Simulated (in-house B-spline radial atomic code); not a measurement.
**Ionising the seaborgium ion Sg⁵⁺ with different functionals**

Computed with a radial B-spline atomic code at the basis-set limit: scalar-relativistic (spin-free X2C) Hamiltonian, Fermi nucleus of rms radius 5.96664 fm, spin-polarised at highest spin, spherical fractional occupations for the functionals, the average over the highest-spin determinants for Hartree-Fock. The ionisation energy is the difference of two self-consistent energies, [Rn] 5f14 6d1 → [Rn] 5f14, without Breit or QED terms; ε is the level of the shell that loses the electron (its least bound occupied spin orbital). There is no spin-orbit coupling in this Hamiltonian.

Hybrids are left out here: with spherical fractional occupations of an open shell their exact exchange keeps a self-interaction that integer-occupation calculations don't have.

```
           method          rung  ΔSCF (eV)  -ε(6d) (eV)
     Hartree-Fock  Hartree-Fock      57.14        57.45
         LDA VWN5           LDA      58.60        52.62
         LDA PW92           LDA      58.59        52.61
LDA exchange-only           LDA      57.15        51.25
              PBE           GGA      58.21        52.24
           PBEsol           GGA      58.23        52.28
             BLYP           GGA      58.25        52.22
             RPBE           GGA      58.09        52.11
             PW91           GGA          ?            ?
             BP86           GGA      58.23        52.31
             AM05           GGA      58.20        52.27
             OLYP           GGA      58.23        52.20
             TPSS      meta-GGA      57.97        52.02
             SCAN      meta-GGA      58.44        52.55
           r2SCAN      meta-GGA      57.74        51.97
            M06-L      meta-GGA      57.12        51.24
          revTPSS      meta-GGA          ?            ?
```

Problem. What does PW91 give?

Solution. ΔSCF 58.33 eV, and -ε(6d) = 52.34 eV.

Problem. What does revTPSS give?

Solution. ΔSCF 57.92 eV, and -ε(6d) = 52.00 eV.

Problem. How do they compare with the NIST value?

Solution. NIST lists 59.3 eV ± 0.5 (semi-empirical, ground level to ground level). Errors run from -2.18 to -0.70 eV; LDA VWN5 is closest (-0.70 eV), though others lie within the uncertainty of it, and part of that can be cancellation, since the calculations leave out spin-orbit coupling, Breit-QED terms, multiplet and fine-structure energies. Hartree-Fock also lacks correlation.

Cost: 17 timed runs behind this needed 0.26 to 0.58 s of wall time each (median 0.28 s), on one thread (processor not recorded).
